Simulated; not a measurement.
Results of a calculation; reference values are marked as such.
All-electron atom: the lawrencium ion Lr99+ in [He] 2s2. Code: a radial shooting solver on a logarithmic mesh with Libxc functionals. Model: Dirac Kohn-Sham, LDA (Slater exchange, Perdew-Wang correlation), spin-unpolarised, spherical densities, point nucleus.

Normalised radial functions P(r) = r R(r) (large component), r in bohr:

r            2s1/2   2p1/2
0.000647    1.3233  0.2827
0.0008493   1.5405  0.3476
0.001124    1.7846  0.4330
0.001487    2.0408  0.5435
0.001967    2.2929  0.6879
0.002582    2.5075  0.8713
0.003417    2.6560  1.1189
0.004521    2.6706  1.4430
0.005934    2.4822  1.8475
0.007851    1.9930  2.3669
0.01039     1.1288  2.9841
0.01374    -0.1299  3.6561
0.01804    -1.6361  4.2658
0.02387    -3.2093  4.6850
0.03158    -4.3673  4.6883
0.04146    -4.6619  4.1504
0.05485    -3.9430  3.0862
0.07258    -2.5372  1.8191
0.09603    -1.1639  0.7861
0.126      -0.3610  0.2346
0.1668     -0.0622  0.0395

2s1/2: eigenvalue -43201 eV, 1 radial node at r = 0.0134 bohr, <r> = 0.0454 bohr, 90 % of the charge inside 0.0724 bohr. 2p1/2 (empty): eigenvalue -42778 eV, 0 radial nodes, <r> = 0.0358 bohr, 90 % of the charge inside 0.0615 bohr.

Timing: the run behind this needed 0.03 s of wall time on one thread (processor not recorded).
